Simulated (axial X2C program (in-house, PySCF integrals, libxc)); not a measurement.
# Spin–orbit effects down a group: homonuclear dimers, HF

All values come from calculations with an in-house relativistic program for diatomic molecules, spin-free (one-electron X2C) or two-component (2c: spin–orbit coupling with atomic mean-field Coulomb and Gaunt terms, which also bring small scalar terms), in Dyall basis sets with cores contracted in-house; open shells are unrestricted.

Basis sets: At dyall-cv3z, Br dyall-cv3z, F dyall-av3z, I dyall-cv3z.

```json
{"molecule": "F₂", "spin-free state": "M_S = 0, Λ = 0", "Re (Å)": "1.328", "ωe (cm⁻¹)": "1265.7", "De (eV)": "-1.45", "2c state": "Ω = 0", "Re 2c (Å)": "1.328", "ωe 2c (cm⁻¹)": "1265.5", "De 2c (eV)": "-1.47"}
{"molecule": "Br₂", "spin-free state": "M_S = 0, Λ = 0", "Re (Å)": "2.270", "ωe (cm⁻¹)": "354.6", "De (eV)": "0.65", "2c state": "Ω = 0", "Re 2c (Å)": "2.274", "ωe 2c (cm⁻¹)": "352.2", "De 2c (eV)": "0.34"}
{"molecule": "I₂", "spin-free state": "M_S = 0, Λ = 0", "Re (Å)": "2.662", "ωe (cm⁻¹)": "236.2", "De (eV)": "0.63", "2c state": "Ω = 0", "Re 2c (Å)": "2.676", "ωe 2c (cm⁻¹)": "228.1", "De 2c (eV)": "0.07"}
{"molecule": "At₂", "spin-free state": "M_S = 0, Λ = 0", "Re (Å)": "2.840", "ωe (cm⁻¹)": "168.8", "De (eV)": "0.47", "2c state": "Ω = 0", "Re 2c (Å)": "2.968", "ωe 2c (cm⁻¹)": "130.8", "De 2c (eV)": "-0.65"}
```

Each entry is the lowest single determinant of a limited PBE0 search at one distance. De goes to single-determinant-based atoms at the same level (for ions the charge split of lowest energy) and is withheld (n/a) where an atom does not fit its ground term or J level. Main or longest-lived isotopes.

Timing: 8 timed runs behind this (inputs of 2 atoms) took 0.52 to 7.2 s of wall time each (median 3 s), on 1 to 2 threads of AMD EPYC 9R45 (Zen 5) or Arm Neoverse V1 (where recorded). Some hosts were shared with other jobs.
